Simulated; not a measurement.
The cluster BC₄. Charge 0, multiplicity 2. Geometry r2SCAN-D4/def2-SVP, basis def2-TZVP.

```
atom   x (Å)   y (Å)   z (Å)
  B1  -0.038  -2.184  -1.503
  C2   0.037   2.144   1.475
  C3  -0.018  -1.048  -0.721
  C4   0.019   1.080   0.743
  C5   0.000   0.007   0.005
```

```csv
run,HOMO (eV),LUMO (eV)
A,-10.12,-2.57
B,-8.17,-4.27
C,-10.02,-2.80
D,-7.25,-4.69
E,-6.90,-5.35
F,-8.88,-3.65
```

The structure comes from a short search, and lower isomers may exist.

HOMO and LUMO are taken over both spins.

Task: The runs used BHLYP, PBE, PBE0, r2SCAN, ωB97M-V, ωB97X-V. Estimate which is which.

Result: A ωB97X-V (range-separated); B PBE0 (25 % exact exchange); C ωB97M-V (range-separated); D r2SCAN (0 % exact exchange); E PBE (0 % exact exchange); F BHLYP (50 % exact exchange). Exact exchange lowers occupied and raises empty levels; among semilocal functionals meta-GGAs tend to open the gap a little, and such runs are hard to tell apart. The gap grows from 1.55 eV (PBE) to 7.55 eV (ωB97X-V). At ωB97X-V/def2-TZVP, PBE0-D4/def2-TZVP, ωB97M-V/def2-TZVP, r2SCAN-D4/def2-TZVP and others the charge 0 doublet is spin-contaminated (final ⟨S²⟩ up to 0.89, 0.75 for a pure state).

Timing: 6 timed runs behind this (inputs of 5 atoms) needed 1.6 to 10 s of wall time each (median 3.1 s), on 4 threads of Intel Xeon Platinum 8259CL. For example: PBE0-D4/def2-TZVP single point, 2 s; wB97X-V/def2-TZVP single point, 10 s. Each time covers all that its run computed. The hosts were shared, so the times are rough. The program was a development build.
